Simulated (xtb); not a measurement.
xtb input:

```bash
xtb mol.xyz --gfn 2 --sp --chrg 1 --uhf 1
```
mol.xyz:
```
3

Ca     0.00000000     0.00000000     0.00000000
Cl     0.00000000     0.00000000     2.46962058
Cl    -0.00000000    -0.00000000    -2.46962058
```

Problem. Predict the final energy.

Solution. -9.12990 Eh (GFN2-xTB).
